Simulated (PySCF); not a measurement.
These are PBE0-D3(BJ)/def2-TZVP // PBE0-D3(BJ)/def2-SVP in PySCF values and carry that method's errors. All species are isolated molecules in the gas phase. One relaxed conformer stands for a flexible species; it need not be the lowest. Excitations are Tamm–Dancoff values on a coarser integration grid. The basis has no diffuse functions, so Rydberg states are missing or too high.

Reference species (SMILES): `c1c(C(F)(F)F)ccc(O)c1` (H–O–C–C torsion 0°) (neutral, multiplicity 1).

| Property | Result |
|---|---|
| S1 oscillator strength | 0.021 |
| T1 excitation (TDA) | 3.95 eV |
| LUMO | -0.76 eV |

Changed species: `Oc1ccccc1C(F)(F)F` (H–O–C–C torsion 0°).

**Question.** Predict the effect on the S1 oscillator strength, T1 excitation (TDA) and LUMO.

**Answer.** the S1 oscillator strength goes up by 0.028, to 0.049; the T1 excitation (TDA) hardly moves; the LUMO drops by 0.14 eV, to -0.90 eV.
